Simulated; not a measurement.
The numbers below are computed, except where a source is named.
Task: All-electron atom: the oganesson ion Og0.25+ in [Rn] 5f14 6d(3/2: 4, 5/2: 5.75) 7s2 7p6 (fractional occupations, a model configuration). Code: a radial shooting solver on a logarithmic mesh with Libxc functionals. Model: Dirac Kohn-Sham, PBE, spin-unpolarised, spherical densities, point nucleus. Some entries of the table are withheld. Estimate them.

orbital  occ.  eigenvalue (eV)  <r> (bohr)
1s1/2       2        -224867.5    0.008649
2s1/2       2        -47050.54     0.03558
2p1/2       2        -45557.49     0.02723
2p3/2       4        -30596.54     0.04196
3s1/2       2        -12760.14     0.09574
3p1/2       2        -12121.66     0.08837
3p3/2       4        -8462.582      0.1147
3d3/2       4        -7630.394         (1)
3d5/2       6        -7061.497         (2)
4s1/2       2        -3757.738      0.2060
4p1/2       2        -3459.055      0.2019
4p3/2       4        -2397.363      0.2493
4d3/2       4        -1987.359      0.2401
4d5/2       6        -1829.773      0.2519
4f5/2       6        -1294.210      0.2307
4f7/2       8        -1247.056      0.2362
5s1/2       2        -1041.834      0.4044
5p1/2       2        -908.5906      0.4103
5p3/2       4        -592.6388      0.5001
5d3/2       4              (3)      0.5223
5d5/2       6              (4)      0.5470
6s1/2       2        -225.8294      0.7988
6p1/2       2        -174.9489      0.8429
5f5/2       6        -159.7560      0.6065
5f7/2       8        -149.9857      0.6205
6p3/2       4         -99.2969       1.055
6d3/2       4         -41.8381       1.260
6d5/2    5.75         -34.8586       1.340
7s1/2       2         -30.2949       1.777
7p1/2       2         -17.0680       2.061
7p3/2       4          -7.3749       2.892

Result: 
(1) 3d3/2 <r> (bohr): 0.09744
(2) 3d5/2 <r> (bohr): 0.1042
(3) 5d3/2 eigenvalue (eV): -415.0079
(4) 5d5/2 eigenvalue (eV): -372.9731

Time and hardware: the calculation behind this took 0.26 s (wall time) on one thread (processor not recorded).
